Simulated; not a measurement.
All-electron atom: Mn3+ in [Ar] 3d4. Method: Dirac Kohn-Sham, LDA (Slater exchange, Perdew-Wang correlation), spin-unpolarised, spherical densities, point nucleus; open shells fill j = l - 1/2 first; computed with a radial shooting solver on a logarithmic mesh with Libxc functionals.

Normalised radial functions P(r) = r R(r) (large component), r in bohr:

r	2p3/2	3s1/2
0.002624	0.0032	0.0732
0.003852	0.0068	0.1035
0.005701	0.0145	0.1450
0.008437	0.0307	0.1983
0.01249	0.0638	0.2613
0.01848	0.1293	0.3245
0.02735	0.2535	0.3650
0.04047	0.4730	0.3412
0.05942	0.8131	0.2030
0.08794	1.2791	-0.0863
0.1301	1.7447	-0.4536
0.1926	1.9494	-0.6483
0.285	1.6510	-0.3442
0.4218	0.9514	0.4567
0.6243	0.3205	1.1404
0.9166	0.0533	1.0907
1.356	0.0030	0.5394
2.007	0.0000	0.1277
2.971	0.0000	0.0113
4.397	0.0000	0.0002
6.507	0.0000	0.0000

2p3/2: eigenvalue -663.15 eV, 0 radial nodes, <r> = 0.248 bohr, 90 % of the charge inside 0.407 bohr. 3s1/2: eigenvalue -121.34 eV, 2 radial nodes at r = 0.0796, 0.344 bohr, <r> = 0.846 bohr, 90 % of the charge inside 1.26 bohr.

Run time: the run behind this took 0.13 s on one thread (processor not recorded).
